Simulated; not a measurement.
Program: an electronic-structure code.

Input file:

```yaml
crystal:
  periodic: [false, false, false]
  atoms:
    - { symbol: Ge, position_ang: [-0.147044, -0.007571, -0.087825] }
    - { symbol: F, position_ang: [-0.922908, -0.450761, 1.354607] }
    - { symbol: F, position_ang: [1.523187, -0.295571, -0.14896] }
    - { symbol: Cl, position_ang: [-0.809307, 1.772681, -0.994275] }
    - { symbol: F, position_ang: [-0.704805, -1.239781, -1.119021] }
    - { symbol: O, position_ang: [0.765873, 1.451525, 1.620964] }
    - { symbol: Si, position_ang: [2.329896, 2.067381, 1.755234] }
    - { symbol: H, position_ang: [3.238805, 1.042273, 2.299139] }
    - { symbol: H, position_ang: [2.727952, 2.484114, 0.403981] }
    - { symbol: H, position_ang: [2.284971, 3.222783, 2.675615] }
    - { symbol: H, position_ang: [0.248781, 1.322028, 2.404941] }
basis:
  gaussian: { orbitals: def2-SVP }
hamiltonian:
  xc: hf
neb:
  order_check: false
  images: 5
  f_tol: 0.03
  max_iterations: 8
  max_displacement: 0.5
  optimiser: fire
  final_atoms:
    - { symbol: Ge, position_ang: [0.42612545, 0.28686267, -0.27692637] }
    - { symbol: F, position_ang: [-1.5022139, 0.82891645, 2.2200655] }
    - { symbol: F, position_ang: [1.77271953, 0.15438894, -1.30146354] }
    - { symbol: Cl, position_ang: [-1.14226668, 1.22177171, -1.30287881] }
    - { symbol: F, position_ang: [0.02123394, -1.29291824, 0.15695637] }
    - { symbol: O, position_ang: [0.95960309, 1.15035013, 1.11116559] }
    - { symbol: Si, position_ang: [2.37489523, 1.83418819, 1.70739692] }
    - { symbol: H, position_ang: [3.39625201, 0.78185482, 1.86174598] }
    - { symbol: H, position_ang: [2.84214446, 2.87156806, 0.76898857] }
    - { symbol: H, position_ang: [2.02683875, 2.42517334, 3.01142888] }
    - { symbol: H, position_ang: [-0.63993088, 1.10694493, 2.20792091] }
  initial_path:
    images:
      - { positions_ang: [[-0.147044, -0.007571, -0.087825], [-0.922908, -0.450761, 1.354607], [1.523187, -0.295571, -0.14896], [-0.809307, 1.772681, -0.994275], [-0.704805, -1.239781, -1.119021], [0.765873, 1.451525, 1.620964], [2.329896, 2.067381, 1.755234], [3.238805, 1.042273, 2.299139], [2.727952, 2.484114, 0.403981], [2.284971, 3.222783, 2.675615], [0.248781, 1.322028, 2.404941]] }
      - { positions_ang: [[-0.10092241, -0.00971533, -0.05016696], [-0.65544654, -0.25184488, 1.58498517], [1.54912528, -0.24616282, -0.24503925], [-0.83951216, 1.77832644, -0.9660956], [-0.75314097, -1.28584119, -0.90448577], [0.79005707, 1.56429292, 1.27562564], [2.25647339, 2.03225994, 1.72673709], [3.04182747, 0.9102894, 2.20027101], [2.87162012, 2.58196997, 0.62444421], [2.06612742, 3.01916543, 2.74552448], [0.30919234, 1.27636112, 2.17259998]] }
      - { positions_ang: [[-0.05480083, -0.01185967, -0.01250892], [-0.38798508, -0.05292877, 1.81536334], [1.57506355, -0.19675464, -0.3411185], [-0.86971732, 1.78397189, -0.93791619], [-0.80147694, -1.33190138, -0.68995053], [0.81424114, 1.67706085, 0.93028729], [2.18305078, 1.99713888, 1.69824017], [2.84484994, 0.7783058, 2.10140302], [3.01528825, 2.67982595, 0.84490742], [1.84728384, 2.81554785, 2.81543396], [0.36960368, 1.23069423, 1.94025895]] }
      - { positions_ang: [[-0.00867924, -0.014004, 0.02514912], [-0.12052363, 0.14598735, 2.04574151], [1.60100183, -0.14734646, -0.43719775], [-0.89992249, 1.78961733, -0.90973679], [-0.84981291, -1.37796157, -0.4754153], [0.83842521, 1.78982877, 0.58494893], [2.10962816, 1.96201782, 1.66974326], [2.6478724, 0.6463222, 2.00253502], [3.15895637, 2.77768192, 1.06537063], [1.62844026, 2.61193028, 2.88534343], [0.43001503, 1.18502735, 1.70791793]] }
      - { positions_ang: [[0.13625565, 0.08628489, -0.07554271], [-0.58108705, 0.37363038, 2.10384951], [1.65824106, -0.04676799, -0.72528635], [-0.98070388, 1.60033546, -1.04078413], [-0.55946396, -1.3496138, -0.26462474], [0.87881784, 1.57666922, 0.76035448], [2.19805052, 1.91940794, 1.68229448], [2.89733227, 0.69149974, 1.95560534], [3.0533524, 2.8089773, 0.96657661], [1.76123976, 2.54967797, 2.92737192], [0.07336639, 1.15899988, 1.87458559]] }
      - { positions_ang: [[0.28119055, 0.18657378, -0.17623454], [-1.04165047, 0.60127342, 2.1619575], [1.71548029, 0.05381048, -1.01337494], [-1.06148528, 1.41105359, -1.17183147], [-0.26911501, -1.32126602, -0.05383419], [0.91921046, 1.36350968, 0.93576004], [2.28647287, 1.87679807, 1.6948457], [3.14679214, 0.73667728, 1.90867566], [2.94774843, 2.84027268, 0.86778259], [1.89403925, 2.48742565, 2.9694004], [-0.28328224, 1.1329724, 2.04125325]] }
      - { positions_ang: [[0.42612545, 0.28686267, -0.27692637], [-1.5022139, 0.82891645, 2.2200655], [1.77271953, 0.15438894, -1.30146354], [-1.14226668, 1.22177171, -1.30287881], [0.02123394, -1.29291824, 0.15695637], [0.95960309, 1.15035013, 1.11116559], [2.37489523, 1.83418819, 1.70739692], [3.39625201, 0.78185482, 1.86174598], [2.84214446, 2.87156806, 0.76898857], [2.02683875, 2.42517334, 3.01142888], [-0.63993088, 1.10694493, 2.20792091]] }
  spring: -5.0
```

Command:

```bash
$ dft run input.yaml --threads 4 --pin off --max-ram 5120MiB --backend cpu --events-out ev --progress --plain --runs-dir out
```

Question: What happens when this is run?

Answer: The input was rejected before any iteration.

```
Error: invalid value for `neb.spring`: must be finite and > 0; got -5 eV/Å²
```

Time and hardware: the run behind this (11 atoms in its input) lasted 0.02 s of wall time on 4 threads of Arm Neoverse V2. The host was shared, so the time is rough. The program was a development build.
